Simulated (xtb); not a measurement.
C$_{2}$HF$_{3}$O$_{2}$, charge +1, doublet, at the geometry of the source list (a state made from the parent by changing its charge; the spin is typed, not shown lowest). Base run: xtb with GFN2-xTB.

Input for xtb:
```
$ xtb mol.xyz --gfn 2 --chrg 1 --uhf 1 --json

# file mol.xyz
8

O      1.24100000    -0.78730000     0.34200000
C      0.60540000     0.29700000    -0.04900000
O      1.08720000     1.34450000    -0.34540000
C     -0.93040000     0.01890000    -0.07510000
F     -1.37440000    -0.33420000     1.13520000
F     -1.61140000     1.09280000    -0.46180000
F     -1.22270000    -0.97700000    -0.91730000
H      2.20530000    -0.65460000     0.37150000
```

The base run was repeated with changes; each row names its change, and settings that it needs were set with it.

```
change                        ΔE vs base (kcal/mol)  SCF cycles
----------------------------  ---------------------  ----------
base                                          0.000          10
charge = 0; multiplicity = 1                 -388.9          10
charge = 3; multiplicity = 2                 1297.8          26
charge = 2; multiplicity = 3                  583.4          22
charge = 1; multiplicity = 6                  490.5          27
charge = 1; multiplicity = 4                  151.9          20
charge = 2; multiplicity = 1                  554.7          13
```

All states are at the same geometry, so the differences are vertical. In GFN-xTB differences between charges lack an empirical shift and aren't ionisation energies, and spin states lack spin polarisation.
